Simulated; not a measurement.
Reactions of `CC[SiH2]F`.

Computed with an electronic-structure code on PBE0-D4/def2-TZVP structures; ΔE is electronic, products minus reactants. CCSD(T)/CBS adds triple-zeta CCSD(T) − MP2 to the extrapolated MP2 energy (def2 sets, frozen cores). This one scheme is used for every species, atoms too. DFT in def2-TZVPP. Open shells (•) are unrestricted, without spin–orbit coupling. Spin–orbit coupling would lower the free atoms: a little for Cl. For Br, Ge, Se outer-core shells are correlated without core-valence functions, so the limit isn't a true one: a few kJ/mol of doubt a bond, and 10 to 20 or more in all where bonds break to atoms. Scalar relativity is left out up to krypton. One conformer a species, not always the lowest.

```
                                                         reaction  CCSD(T)/CBS(def2) (eV)
                      `CC[SiH2]F` + SiH₄ → `CC[SiH2][SiH3]` + H–F                       ?
                       `CC[SiH2]F` + Cl• → `[CH2]C[SiH2]F`• + HCl                   -0.04
                 `CC[SiH2]F` + `FB[SeH]` → `CC[Se]BF` + `F[SiH3]`                    0.36
                  `CC[SiH2]F` + `[CH3]`• → `[CH2]C[SiH2]F`• + CH₄                       ?
 `CC[SiH2]F` + `[CH3][AlH][OH]` → `[CH3][Al]([OH])[SiH2]F` + `CC`                       ?
  `CC[SiH2]F` + `C[Se][SiH](O)F` → `CO[SiH](F)[Se]C` + `C[SiH2]F`                    0.50
                      `CC[SiH2]F` + `CCCO` → `CCCOCC` + `F[SiH3]`                    0.73
     `CC[SiH2]F` + `FCC([SiH3])Br` → `CC[SiH](F)Br` + `FCC[SiH3]`                   -1.66
                      `CC[SiH2]F` + SiH₄ → `F[SiH2][SiH3]` + `CC`                    0.08
`CC[SiH2]F` + `OC(F)[O][GeH3]` → `OC(F)O[SiH2]F` + `C[CH2][GeH3]`                   -0.65
```

Fill in the missing values. (Best estimate.)

The program gave: `CC[SiH2]F` + SiH₄ → `CC[SiH2][SiH3]` + H–F: +1.39 eV; `CC[SiH2]F` + `[CH3]`• → `[CH2]C[SiH2]F`• + CH₄: -0.27 eV; `CC[SiH2]F` + `[CH3][AlH][OH]` → `[CH3][Al]([OH])[SiH2]F` + `CC`: +0.05 eV.

Largest T1 diagnostic: 0.013, for `[CH2]C[SiH2]F`•.

Wall times of runs on species here (2 to 18 atoms): PBE0-D4/def2-TZVPP single point (26 runs), 0.15 to 9 s each on 2 to 4 threads, plus one NVIDIA H100 GPU for 2 of the runs; PBE0-D4/def2-TZVP vibrational analysis (18 runs), 1.2 s to 3.3 min each on 2 to 4 threads, plus one NVIDIA H100 GPU for one of the runs. They ran on various AMD EPYC, Arm Neoverse and Intel Xeon processors (where recorded). Some hosts and some GPUs were shared, and the program was a development build.
